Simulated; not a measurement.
Cost against result

Saddle point of C₂H₈OSi, singlet (C₂H₈OSi (CCO[SiH3]) → SiH₄O ([OH][SiH3]) + C₂H₄ (C=C); bonds formed: O2–H5; bonds broken: O2–C3, C4–H5), PBE0-D4/def2-TZVP structure:

Si1  (0.325, 0.815, 1.796)
O2  (0.761, 0.179, 0.348)
C3  (-0.258, -1.095, -0.744)
C4  (-0.287, -0.229, -1.843)
H5  (0.362, 0.449, -0.881)
H6  (-1.153, 1.040, 1.860)
H7  (1.001, 2.122, 2.020)
H8  (0.681, -0.107, 2.911)
H9  (0.492, -1.869, -0.650)
H10  (-1.109, -1.180, -0.077)
H11  (0.396, -0.408, -2.665)
H12  (-1.212, 0.284, -2.076)
(Å)

Barriers are electronic and count from the start structure reached by relaxing down the imaginary mode.

Program: an electronic-structure code. Basis: as named in each row. Cores are frozen in the correlated methods. B3LYP uses VWN-RPA correlation. Extrapolation: Hartree–Fock as exp(−7.88 √X), correlation as X^−2.97.

Times are rough, for one single point on 4 threads of a shared host (Arm Neoverse V1).

The estimate by CCSD(T) at an estimated basis limit (MP2 extrapolated from triple and quadruple zeta, plus CCSD(T) − MP2 in triple zeta) is 68.82 kcal/mol.

```tsv
method	basis	time (s)	barrier (kcal/mol)	method less estimate
HF	STO-3G	under 1	141.01	72.19
PBE-D4	STO-3G	under 1	78.94	10.13
SPW92	def2-SVP	under 1	60.53	-8.29
B3LYP-D4	6-31G	under 1	61.94	-6.88
PBE-D4	def2-SVP	under 1	60.74	-8.08
PBE0-D4	def2-SVP	under 1	68.92	0.10
SPW92	def2-TZVPP	1	58.34	-10.47
BLYP-D4	def2-TZVPP	2	58.32	-10.50
PBE-D4	def2-TZVPP	2	58.77	-10.05
B3LYP-D4	def2-TZVPP	2	65.06	-3.75
BHLYP-D4	def2-TZVPP	2	73.72	4.90
PBE0-D4	def2-TZVPP	3	66.89	-1.92
CAM-B3LYP-D4	def2-TZVPP	3	68.80	-0.02
wB97M-V	def2-SVP	4	70.11	1.29
CCSD(T)	def2-SVP	4	73.79	4.97
r2SCAN-D4	def2-TZVPP	4	63.22	-5.60
r2SCAN0-D4	def2-TZVPP	4	69.13	0.31
B2PLYP	def2-TZVPP	5	66.40	-2.41
PBE-QIDH	def2-TZVPP	6	70.87	2.05
RPA on PBE	def2-TZVPP	6	67.90	-0.92
wB97X-V	def2-TZVPP	7	70.67	1.86
wB97M-V	def2-TZVPP	8	67.85	-0.96
B97M-V	def2-TZVPP	9	66.54	-2.28
MP2	def2-QZVPP	21	67.98	-0.84
CCSD(T)	def2-TZVPP	130	69.25	0.43
```

All methods are single points on the PBE0-D4 structures.

T1 diagnostic: at most 0.020.

Labels in which every atom is bracketed show which atoms are joined, not bond orders.
